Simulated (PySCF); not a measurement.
C4H6, SMILES C#CCC. Atoms are numbered in the order given.

```xyz
10

C     -0.2629    -1.9673     0.0000
C      0.1616    -0.8327     0.0000
C      0.6455     0.5478     0.0000
C     -0.4844     1.5885     0.0000
H     -0.6329    -2.9748     0.0000
H      1.2941     0.6993     0.8810
H      1.2941     0.6993    -0.8810
H     -0.0693     2.6082     0.0000
H     -1.1227     1.4752    -0.8894
H     -1.1227     1.4752     0.8894
```
Charge 0, spin multiplicity 1.

Geometry: B3LYP-D3(BJ)/def2-SVP.

Computed with PySCF with ωB97X/def2-TZVP.

ESP charges are fitted to the potential on shells at 1.4 to 2.0 van der Waals radii. Atomic charges (e):

```tsv
atom	IAO	meta-Löwdin	Löwdin	ESP fit
C1	-0.26	-0.24	-0.12	-0.54
C2	-0.02	-0.03	-0.12	0.01
C3	-0.26	-0.19	-0.27	0.19
C4	-0.40	-0.31	-0.29	-0.33
H5	0.20	0.17	0.13	0.34
H6	0.16	0.13	0.15	0.03
H7	0.16	0.13	0.15	0.03
H8	0.14	0.11	0.12	0.08
H9	0.14	0.11	0.12	0.10
H10	0.14	0.11	0.12	0.10
```

Computed Mayer and Wiberg (Löwdin basis) orders of the bonds:
```
bond    Mayer  Wiberg
------  -----  ------
C1–C2    2.87    2.98
C2–C3    1.02    1.29
C3–C4    0.98    1.26
C1–H5    0.91    0.92
C3–H6    0.98    0.83
C3–H7    0.98    0.83
C4–H8    0.98    0.91
C4–H9    0.98    0.91
C4–H10   0.98    0.91
```
